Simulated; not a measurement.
Gas-phase electronic energies from the program, PBE0-D4/def2-TZVP geometries. CCSD(T)/CBS is the MP2 limit (def2-TZVPP, def2-QZVPP) plus CCSD(T) − MP2 in def2-TZVPP, frozen cores. Functionals use def2-TZVPP. For Ga outer-core shells are correlated without core-valence functions, which leaves a few kJ/mol of doubt a bond. Scalar relativity is left out up to krypton. Each species was taken in one conformer, which may not be the lowest.

Reaction (formal exchange of groups at a C–N bond): `C[N](C)[GaH2]` + `CCCCC` → `CCCC(C)C` + `C[NH][GaH2]`

```csv
level,ΔE (kJ/mol),difference from CCSD(T)/CBS
PBE-D4,-25.1,6.3
PBE0-D4,-27.9,3.5
ωB97X-V,-29.6,1.8
ωB97M-V,-31.5,-0.1
r2SCAN,-27.6,3.8
PBE0,-26.3,5.1
HF/def2-TZVPP,-26.0,5.4
SCS-MP2/def2-TZVPP,-29.3,2.1
CCSD(T)/def2-TZVPP,-29.7,1.7
MP2/CBS(def2),-33.4,-2.0
CCSD(T)/CBS,-31.4,0
```

Largest T1 diagnostic among the species: 0.015.

In def2-TZVPP, CCSD(T) changes the Hartree–Fock value by −3.7 kJ/mol (the triples alone add +0.1 kJ/mol) and MP2 changes it by −5.7 kJ/mol.

CCSD(T)/CBS has its own doubt, a few kJ/mol and more with outer-core shells, so smaller differences from it don't rank the levels.

Wall-clock times of runs on species here: CCSD(T)/def2-TZVPP single point (4 runs), 30 s to 4.1 min each. They ran on 2 to 4 threads of AMD EPYC 7R13 or Arm Neoverse V1, plus one NVIDIA H100 GPU for 2 of the runs. Shared hosts and GPUs; development build.
